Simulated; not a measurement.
One geometry of trans-PtH(phosphinine)2Cl (C10H11ClP2Pt), several levels of theory.

```yaml
crystal:
  periodic: [false, false, false]
  atoms:
    - {symbol: Pt, position_ang: [0.002805, -0.002405, -0.019873]}
    - {symbol: H, position_ang: [0.156151, -0.146437, -1.589963]}
    - {symbol: P, position_ang: [1.117449, 1.963113, -0.136123]}
    - {symbol: C, position_ang: [1.468458, 3.001044, 1.203899]}
    - {symbol: C, position_ang: [2.164895, 4.203816, 1.047371]}
    - {symbol: C, position_ang: [2.641522, 4.680883, -0.188224]}
    - {symbol: C, position_ang: [2.463637, 3.991004, -1.400675]}
    - {symbol: C, position_ang: [1.797317, 2.763487, -1.512500]}
    - {symbol: H, position_ang: [1.109475, 2.653736, 2.186424]}
    - {symbol: H, position_ang: [2.351024, 4.813426, 1.947633]}
    - {symbol: H, position_ang: [3.179896, 5.640578, -0.206894]}
    - {symbol: H, position_ang: [2.872373, 4.441475, -2.320510]}
    - {symbol: H, position_ang: [1.691831, 2.274688, -2.493515]}
    - {symbol: Cl, position_ang: [-0.234244, 0.220537, 2.398763]}
    - {symbol: P, position_ang: [-1.103471, -1.975876, 0.008626]}
    - {symbol: C, position_ang: [-1.752542, -2.745625, 1.416487]}
    - {symbol: C, position_ang: [-2.426244, -3.969366, 1.347881]}
    - {symbol: C, position_ang: [-2.639718, -4.683197, 0.153503]}
    - {symbol: C, position_ang: [-2.193461, -4.234506, -1.102259]}
    - {symbol: C, position_ang: [-1.493266, -3.037451, -1.302173]}
    - {symbol: H, position_ang: [-1.601075, -2.210534, 2.368190]}
    - {symbol: H, position_ang: [-2.812606, -4.398982, 2.287449]}
    - {symbol: H, position_ang: [-3.182308, -5.639320, 0.204278]}
    - {symbol: H, position_ang: [-2.406392, -4.860966, -1.984544]}
    - {symbol: H, position_ang: [-1.171507, -2.743132, -2.313233]}
basis:
  gaussian: {orbitals: def2-SVP, initial_orbitals: start.molden}
hamiltonian: {xc: pbe, dispersion: d4}
scf: {omitted_lower_state_checks: [starts]}
output: {orbitals: {seedname: orbitals}}
```

The file start.molden holds the orbitals of an earlier run on this structure, at another level or in another basis.

```sh
$ dft run in.yaml --threads 6 --pin off --events-out ev --progress --plain --max-ram 7833MiB
```

Shortened log:

```
Functional definition: PBE
3160 factors; their error is unknown
mean field evaluation 1: about -44855.8634 eV, gradient 1.6e1 eV
mean field evaluation 2: about -44856.3875 eV, gradient 4.6e-1 eV
mean field evaluation 4: about -44856.2186 eV, gradient 3.8e-3 eV
mean field -44856.21862717 eV, -1648.4356299114 hartree, gradient 1.2e-5 eV, S^2 0.000000; 0 other end points of the search recorded, 0 dependent functions left out
reference -44856.21868957 eV, -1648.4356322046 hartree; 68, 68 occupied and 213, 213 virtual orbitals, 3160 factors
Total energy: -44857.29118699 eV, -1648.4750457577 hartree
Checks for a lower state left out: starts
```

Run time 12 s (6 threads of AMD EPYC on a shared host).

As the first input, with `gaussian: {orbitals: def2-TZVP, initial_orbitals: start.molden}`, `output: {forces: true, orbitals: {seedname: orbitals}}` (abridged; 36 s):

```
Functional definition: PBE
mean field -44878.70237290 eV, -1649.2618923269 hartree, gradient 1.0e-5 eV, S^2 0.000000
Total energy: -44879.77494031 eV, -1649.3013084525 hartree
Atom 0 force    -0.015314     0.014939     0.153010 eV/Å
Atom 1 force    -0.007947     0.007439     0.098120 eV/Å
Atom 2 force     0.018044     0.029159    -0.005062 eV/Å
Atom 3 force     0.013001     0.018672    -0.011530 eV/Å
Atom 4 force    -0.011986    -0.028214    -0.018108 eV/Å
Atom 5 force    -0.027409    -0.053013    -0.013707 eV/Å
Atom 6 force    -0.011028    -0.007826     0.036050 eV/Å
Atom 7 force     0.015902     0.027645    -0.001909 eV/Å
Atom 8 force     0.124177     0.135293    -0.294595 eV/Å
Atom 9 force    -0.047317    -0.165498    -0.258959 eV/Å
Atom 10 force    -0.153058    -0.273188     0.003679 eV/Å
Atom 11 force    -0.110933    -0.117498     0.260743 eV/Å
Atom 12 force     0.033362     0.151528     0.296903 eV/Å
Atom 13 force     0.020120    -0.020525    -0.216381 eV/Å
Atom 14 force    -0.014902    -0.027131    -0.007095 eV/Å
Atom 15 force    -0.009229    -0.018271    -0.009683 eV/Å
Atom 16 force     0.016338     0.023412    -0.020846 eV/Å
Atom 17 force     0.030351     0.049849    -0.013614 eV/Å
Atom 18 force     0.002870     0.014697     0.033545 eV/Å
Atom 19 force    -0.015937    -0.028637    -0.001524 eV/Å
Atom 20 force    -0.063872    -0.193570    -0.283756 eV/Å
Atom 21 force     0.104385     0.111755    -0.269016 eV/Å
Atom 22 force     0.154102     0.271245    -0.014682 eV/Å
Atom 23 force     0.055106     0.169015     0.252385 eV/Å
Atom 24 force    -0.098826    -0.091276     0.306032 eV/Å
Dipole moment:     0.067391    -0.063732    -0.692849 e Å
Checks for a lower state left out: starts
```

The first input with `gaussian: {orbitals: def2-TZVP, initial_orbitals: start.molden}`, `hamiltonian: {xc: r2scan, dispersion: d4}` (abridged; 47 s):

```
Functional definition: r2SCAN
mean field -44898.10910062 eV, -1649.9750764163 hartree, gradient 2.1e-5 eV, S^2 0.000000
Total energy: -44898.38879935 eV, -1649.9853551550 hartree
Checks for a lower state left out: starts
```

First input, but with `gaussian: {orbitals: def2-TZVP, initial_orbitals: start.molden}`, `hamiltonian: {xc: pbe0, dispersion: d4}` (abridged; 68 s):

```
Functional definition: PBE0
mean field -44880.50955445 eV, -1649.3283050241 hartree, gradient 1.7e-5 eV, S^2 0.000000
Total energy: -44881.43445884 eV, -1649.3622946336 hartree
Checks for a lower state left out: starts
```

First input, but with `correlation: {method: mp2}` and without the key `hamiltonian` (abridged; 27 s):

```
Functional definition: HF
mean field -44732.20880221 eV, -1643.8783529011 hartree, gradient 1.9e-6 eV, S^2 0.000000; unrestricted orbitals would lower it
25 core orbitals not correlated: weight in the atoms' cores, before any rotation towards them, 1.000 or more for the frozen orbitals, at most 0.000 for the correlated occupied ones
second order -57.14509153 eV of doubles, -0.00000000 eV of singles
Total energy: -44789.35389374 eV, -1645.9783962806 hartree
Checks for a lower state left out: starts
```

Geometry: PBE-D4/def2-SVP.

In the def2 sets Pt takes a core potential; there is no spin–orbit coupling. Correlated methods freeze 25 core orbitals; core or outer-core shells of Pt are correlated, in sets that lack core-valence functions. The restricted singlet is unstable towards broken spin symmetry in Hartree–Fock (as tested in another run); at PBE-D4/def2-SVP, PBE-D4/def2-TZVP, r2SCAN-D4/def2-TZVP, PBE0-D4/def2-TZVP this wasn't settled. At MP2/def2-SVP the restricted singlet (for correlated methods, its reference) is unstable: a solution with broken spin symmetry lies lower.
